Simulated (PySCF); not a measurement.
# Correlation energy of Am⁷⁷⁺ (americium, charge +77)

Starting occupation: [Ar]. Calculation: PySCF 2.14, in an uncontracted even-tempered set (17 s from 11 bohr⁻², ratio 2.6; 15 p from 14 bohr⁻², ratio 2.6; 5 d from 14 bohr⁻², ratio 2.8; 3 f from 210 bohr⁻², ratio 2.8); X2C-1e with screened-nucleus spin-orbit coupling, Gaussian nucleus. Frozen: [Ne]; 8 electrons correlated; the 60 highest virtual spinors left out.

MP2 pair energies summed by pair of shells (mhartree):

| pair | energy | share (%) |
| --- | --- | --- |
| 3p3/2-3p3/2 | -212.01 | 45.6 |
| 3p1/2-3p3/2 | -154.30 | 33.2 |
| 3p1/2-3p1/2 | -38.05 | 8.2 |
| 3p3/2-3s1/2 | -28.09 | 6.0 |
| 3p1/2-3s1/2 | -16.93 | 3.6 |
| 3s1/2-3s1/2 | -15.10 | 3.3 |

Total MP2 correlation energy: -464.48 mhartree.

The virtual space was cut to 54 spinors, which keep -448.01 of the -464.48 mhartree of MP2 correlation.

| level | correlation energy (mhartree) |
| --- | --- |
| CCSD | -480.16 |
| (T) | -0.81 |
| CCSD(T) | -480.97 |

Diagnostics: T1 = 8.8e-05, largest double amplitude 0.026.

Is a single reference adequate?

Yes: T1 lies below 0.03 and no double amplitude reaches 0.07.

The coupled-cluster values are those of the cut space; adding the MP2 remainder, -16.47 mhartree, estimates the full space.

At this charge the one-electron X2C treatment keeps the bare 1/r₁₂, with no two-electron picture change or Breit term. The effect here is smaller than on the frozen 1s shell.
